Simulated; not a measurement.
`C[SiH2]SS` + NH₃ → `N[SiH2]SS` + CH₄  (ligand exchange at the Si–C bond)

Gas-phase electronic energies from the program, PBE0-D4/def2-TZVP geometries. CCSD(T)/CBS is the MP2 limit (def2-TZVPP, def2-QZVPP) plus CCSD(T) − MP2 in def2-TZVPP, frozen cores. This one scheme is used for every species. DFT in def2-TZVPP. One conformer a species, not always the lowest.

| level | ΔE (kcal/mol) |
| --- | --- |
| B97M-V | -14.2 |
| ωB97X-V | -14.1 |
| BLYP | -14.9 |
| SCS-MP2/def2-QZVPP | -14.9 |

Task: What does CCSD(T)/CBS give? (Estimate.)

Result: Computed: -14.1 kcal/mol. The listed levels differ from it by -0.1, 0.0, -0.8, -0.8 kcal/mol.

Task: What do rigid-rotor, harmonic-oscillator terms from PBE0-D4/def2-TZVP frequencies (298.15 K, 1 bar) make of the CCSD(T)/CBS value? (Estimate.)

Result: Computed: ΔZPE = 0.0 kcal/mol, ΔH = -14.2 kcal/mol, ΔS = -10 J/(mol·K), ΔG = -13.5 kcal/mol.

Largest T1 diagnostic among the species: 0.012.

From BLYP to BHLYP (50 % exact exchange), in def2-TZVPP and without D4, ΔE moves by −0.7 kcal/mol. In def2-TZVPP, CCSD(T) changes the Hartree–Fock value by +2.3 kcal/mol (the triples alone add +0.2 kcal/mol) and MP2 changes it by +1.9 kcal/mol.

CCSD(T)/CBS has its own doubt, a few kJ/mol and more with outer-core shells, so smaller differences from it don't rank the levels.

Wall-clock times of runs on species here (4 to 10 atoms): PBE0-D4/def2-TZVPP single point (4 runs), 0.25 to 6 s each; PBE0-D4/def2-TZVP vibrational analysis (4 runs), 1.7 s to 3.6 min each. They ran on 2 threads of various AMD EPYC and Arm Neoverse processors (where recorded). Some hosts were shared with other jobs. The program was a development build.
